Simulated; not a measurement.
Reactions of `CC(=O)OC1=CC(=O)OC1=O`.

Isolated molecules relaxed with PBE0-D4/def2-TZVP; ΔE leaves out vibrations. CBS: MP2 limit from def2 TZ/QZ plus the TZ coupled-cluster correction, frozen cores. This one scheme is used for every species, atoms too. No spin–orbit coupling; open shells (•) take unrestricted orbitals. Spin–orbit coupling would lower the free atoms: a little for C, O. Elements past krypton have def2 core potentials. For I outer-core shells are correlated without core-valence functions, so the limit isn't a true one: a few kJ/mol of doubt a bond, and 10 to 20 or more in all where bonds break to atoms. One conformer a species, not always the lowest.

(1) Order these by ΔE at CCSD(T)/CBS, lowest first. (Best estimate.)
A. `CC(=O)OC1=CC(=O)OC1=O` → `CC1=CC(=O)OC1=O` + carbon dioxide
B. `CC(=O)OC1=CC(=O)OC1=O` → 6 C• + 4 H• + 5 O•
C. `CC(=O)OC1=CC(=O)OC1=O` + H₂ → maleic anhydride + acetic acid
D. `CC(=O)OC1=CC(=O)OC1=O` + HI → `O=C1C=C(I)C(=O)O1` + acetic acid

Largest T1 diagnostic: 0.018, for `O=C=O`.

Results:

(1) C (-1.07 eV), A (-0.90 eV), D (-0.37 eV), B (+76.01 eV).

Wall-clock times of runs on species here: PBE0-D4/def2-TZVP vibrational analysis (8 runs), 0.15 s to 5.8 min each. They ran on 2 to 4 threads of AMD EPYC 7R13 or Arm Neoverse V1 (where recorded), plus one NVIDIA H100 GPU for 3 of the runs. Some shared hosts and GPUs; development build.
